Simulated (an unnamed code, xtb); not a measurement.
One start, two levels: H8O2Si3 (intended: SMILES O[SiH2][Si@H](O)[SiH3]), torsions set: O1-Si2-Si3-Si5 = 0 deg, H6-O1-Si2-Si3 = -60 deg, Si2-Si3-O4-H10 = -60 deg.

```xyz
13

O     -0.8616    -1.6142    -1.4524
Si     0.7629    -1.1422    -1.1636
Si     0.7914     0.6621     0.1524
O      1.6476     0.3091     1.5975
Si    -1.3087     1.2387     0.6453
H     -1.2294    -1.8081    -0.5536
H      1.4181    -0.8239    -2.4410
H      1.4817    -2.2402    -0.5007
H      1.4518     1.7712    -0.5513
H      1.1464    -0.4381     2.0113
H     -2.0363     1.5324    -0.5981
H     -1.9638     0.1244     1.3459
H     -1.3001     2.4290     1.5083
```
Charge 0, spin multiplicity 1.

With GFN2-xTB in xtb the first stationary point (minimum) lies 16.7 kcal/mol below the start; the intended bonds are there; point group C1.

What does B3LYP (VWN5)/def2-TZVP, restricted as run in the unnamed code give from the same start?

The same connectivity: the first stationary point (minimum) lies 11.9 kcal/mol below the start; the intended bonds are there; point group C1.
Bonds (Å): O1–Si2 1.661, O1–H6 0.960, Si2–Si3 2.372, Si2–H7 1.481, Si2–H8 1.492, Si3–O4 1.669, Si3–Si5 2.366, Si3–H9 1.484, O4–H10 0.961, Si5–H11 1.488, Si5–H12 1.487, Si5–H13 1.484; angles (°): Si2–O1–H6 118.9, O1–Si2–Si3 112.2, O1–Si2–H7 105.3, O1–Si2–H8 111.3, Si3–Si2–H7 111.7, Si3–Si2–H8 108.4, H7–Si2–H8 108.0, Si2–Si3–O4 111.5, Si2–Si3–Si5 110.4, Si2–Si3–H9 109.9, O4–Si3–Si5 111.8, O4–Si3–H9 104.7, Si5–Si3–H9 108.3, Si3–O4–H10 118.2 (the first ones only). B3LYP (VWN5): Another start of this set ends 1.29 kcal/mol lower at this level (same bonds; that end against this one: sorted bond angles differing by up to 9°; O–Si–Si–O torsions 37° against 175°; C1). Bonds are judged by distance (1.2 times the sum of covalent radii, 1.32 for bridging hydrogen, 1.5 where pieces are held stiffly; atoms across a flat four-ring of two O, N, S or halogen bridges, and doubly bridged s-block atoms, are not joined).
